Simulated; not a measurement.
Results of a calculation; reference values are marked as such.
Species: I III. Configuration: [Kr] 4d10 5s1 5p3 5d1 (not the ground configuration).

Code: a radial shooting solver on a logarithmic mesh with Libxc functionals. Model: non-relativistic Kohn-Sham, XLYP, spin-polarised, spherical densities, point nucleus; open shells are filled with parallel spins first (spin-orbit coupling, left out, can overturn this in heavy ions); relativity is left out, which matters for an element this heavy.

Energy parts (hartree):
total: -6919.35157
kinetic: 6917.18469
electron-nucleus: -16381.95473
Hartree: 2721.90880
exchange-correlation: -176.49033

Orbitals (lengths in bohr, moments of r in powers of bohr; r(max) is where P^2 peaks):
orbital  occ.  eigenvalue (hartree)   r(max)
1s up       1             -1164.167  0.01899
1s down     1             -1164.160  0.01899
2s up       1             -176.1284   0.1049
2s down     1             -176.1238   0.1049
2p up       3             -165.5779  0.08201
2p down     3             -165.5719  0.08201
3s up       1             -36.15567   0.2988
3s down     1             -36.14912   0.2988
3p up       3             -31.71843   0.2853
3p down     3             -31.71117   0.2853
3d up       5             -23.46678   0.2324
3d down     5             -23.45961   0.2324
4s up       1              -6.99608   0.7073
4s down     1              -6.97964   0.7076
4p up       3              -5.44378   0.7261
4p down     3              -5.42649   0.7266
4d up       5              -2.79778   0.7740
4d down     5              -2.77425   0.7740
5s up       1              -1.38324    1.729
5s down     0              -1.27428    1.711
5p up       3              -1.00764    1.924
5p down     0              -0.89617    1.916
5d up       1              -0.48701    2.583
6s up       0              -0.43033    4.031
6p up       0              -0.33257    4.717
4f up       0              -0.27237    2.101

The highest occupied level is 5d up at -13.252 eV. The configuration is held as typed, so some empty levels lie below it. Spin moment in Bohr magnetons: 5. Virial ratio -V/T = 2.00031. The density falls to 0.001 e/bohr^3 at r = 4.24 bohr. The electron density at the nucleus is 1.051e+05 e/bohr^3. The spin density at the nucleus is 31.33 e/bohr^3 (1s -0.10, 2s 0.06, 3s 0.03, 4s 0.17, 5s 31.17). Summed over all electrons, <r^2> = 47.82 bohr^2, which gives a Langevin (diamagnetic) susceptibility term of -37.9 x 10^-6 cm^3/mol.

The calculation behind this took 0.34 s of wall time on one thread (processor not recorded).
